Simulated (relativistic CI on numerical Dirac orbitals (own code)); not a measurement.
**Forbidden transitions in Th66+**

These numbers are calculated, not measured: Dirac-Coulomb-Breit CI, orbitals from a KLI potential per configuration, model QED, unscaled Slater integrals (own radial code, finite nucleus).

Configurations in the expansion (outside the closed core [Ne]): 3s2 3p6 3d6, 3s2 3p5 3d7, 3s2 3p4 3d8, 3s 3p6 3d7, 3p6 3d8, 3s 3p5 3d8, 3s2 3p6 3d5 4s, 3s2 3p6 3d5 4p, 3s2 3p4 3d7 4s, 3s2 3p6 3d5 4d, 3s2 3p4 3d7 4p, 3s2 3p5 3d6 4s, 3s2 3p6 3d5 4f, 3s2 3p4 3d7 4d, 3s2 3p5 3d6 4p, 3s 3p5 3d7 4s, 3s2 3p6 3d4 4s2, 3s2 3p5 3d6 4d, 3s 3p6 3d6 4s, 3p6 3d7 4s, 3s2 3p6 3d5 5s, 3s2 3p5 3d5 4s2, 3p6 3d7 4d, 3s 3p6 3d5 4s2. Levels of other configurations are missing.

```
λ vac (Å)                  Lower                  Upper  Type   A (s⁻¹)  log gf
   62.206  3s2 3p6 3d6 5D_3 [19]  3s2 3p6 3d6 3F_3 [33]    M1  4.04e+07   -3.79
   63.219  3s2 3p6 3d6 5D_3 [19]  3s2 3p6 3d6 3P_2 [32]    M1  4.22e+07   -3.90
   64.571  3s2 3p6 3d6 3H_4 [18]  3s2 3p6 3d6 1G_4 [31]    M1  6.28e+07   -3.45
   64.768   3s2 3p6 3d6 3F_4 [1]  3s2 3p6 3d6 3D_3 [10]    M1  1.34e+07   -4.23
   64.914   3s2 3p6 3d6 3G_5 [8]  3s2 3p6 3d6 1G_4 [24]    M1  2.98e+07   -3.77
   66.426  3s2 3p6 3d6 3H_5 [20]  3s2 3p6 3d6 1G_4 [31]    M1  3.88e+07   -3.64
   66.598   3s2 3p6 3d6 5D_3 [4]  3s2 3p6 3d6 5D_3 [19]    M1  3.79e+07   -3.75
   66.687   3s2 3p6 3d6 5D_4 [5]  3s2 3p6 3d6 5D_3 [19]    M1  3.06e+07   -3.84
   66.906  3s2 3p6 3d6 1G_4 [12]  3s2 3p6 3d6 3F_4 [27]    M1  1.75e+07   -3.98
   67.461  3s2 3p6 3d6 5D_2 [16]  3s2 3p6 3d6 3P_1 [30]    M1  1.44e+08   -3.53
   67.549   3s2 3p6 3d6 3F_2 [9]  3s2 3p6 3d6 3F_2 [25]    M1  2.51e+07   -4.07
   67.911  3s2 3p6 3d6 3F_3 [15]  3s2 3p6 3d6 3F_4 [27]    M1  2.24e+07   -3.86
   68.237   3s2 3p6 3d6 5D_4 [5]  3s2 3p6 3d6 3H_4 [18]    M1  7.49e+07   -3.33
   68.439   3s2 3p6 3d6 3H_6 [7]  3s2 3p6 3d6 1I_6 [21]    M1  2.23e+07   -3.69
   68.639   3s2 3p6 3d6 3G_5 [8]  3s2 3p6 3d6 1I_6 [21]    M1  9.32e+06   -4.07
   69.122   3s2 3p6 3d6 3F_4 [1]   3s2 3p6 3d6 3G_5 [8]    M1  1.15e+07   -4.04
   69.463   3s2 3p6 3d6 3P_2 [2]   3s2 3p6 3d6 3F_2 [9]    M1  3.37e+07   -3.91
   69.744   3s2 3p6 3d6 3H_6 [7]  3s2 3p6 3d6 3H_5 [20]    M1  3.04e+07   -3.61
   69.952   3s2 3p6 3d6 3G_5 [8]  3s2 3p6 3d6 3H_5 [20]    M1  1.51e+07   -3.92
   69.984   3s2 3p6 3d6 3F_2 [9]  3s2 3p6 3d6 3F_3 [22]    M1  1.59e+07   -4.09
   70.669   3s2 3p6 3d6 5D_3 [4]  3s2 3p6 3d6 5D_2 [16]    M1  9.09e+07   -3.47
   70.775  3s2 3p6 3d6 3D_3 [10]  3s2 3p6 3d6 3F_3 [22]    M1  2.55e+07   -3.87
   70.851   3s2 3p6 3d6 3P_0 [3]  3s2 3p6 3d6 3P_1 [13]    M1  2.45e+07   -4.26
   72.050   3s2 3p6 3d6 5D_1 [6]  3s2 3p6 3d6 5D_0 [17]    M1  1.34e+08   -3.98
   72.135   3s2 3p6 3d6 3G_5 [8]  3s2 3p6 3d6 3H_4 [18]    M1  1.40e+07   -4.01
   73.124   3s2 3p6 3d6 3F_4 [1]   3s2 3p6 3d6 5D_4 [5]    M1  5.38e+07   -3.41
   73.231   3s2 3p6 3d6 3F_4 [1]   3s2 3p6 3d6 5D_3 [4]    M1  4.65e+07   -3.58
   73.477   3s2 3p6 3d6 5D_1 [6]  3s2 3p6 3d6 5D_2 [16]    M1  2.90e+07   -3.93
   75.117   3s2 3p6 3d6 3P_2 [2]   3s2 3p6 3d6 5D_1 [6]    M1  6.23e+07   -3.80
   78.299   3s2 3p6 3d6 3P_2 [2]   3s2 3p6 3d6 5D_3 [4]    M1  1.61e+07   -3.98
```

Terms are leading LS components. Brackets give the number of a level in order of energy, since labels repeat. The list gives strong lines, with weight on those to low levels, among the lowest 400 of 9930 levels, so that lines to higher ones, which can be the strongest, are missing. Levels whose partners in the same complex of configurations lie outside the list can be far off, and so can their lines. Rates are taken at the computed energies, electric ones in the length gauge.

At this charge energies of transitions that change n are usually good to better than 1 %, and those within a shell (Δn = 0) to a few per cent.

LS names give the leading component of a level, which can be under half, so a name can repeat, a term be missing and a line seem to break the LS rules.

Timing: the calculation behind this needed 16 s on one thread (processor not recorded).
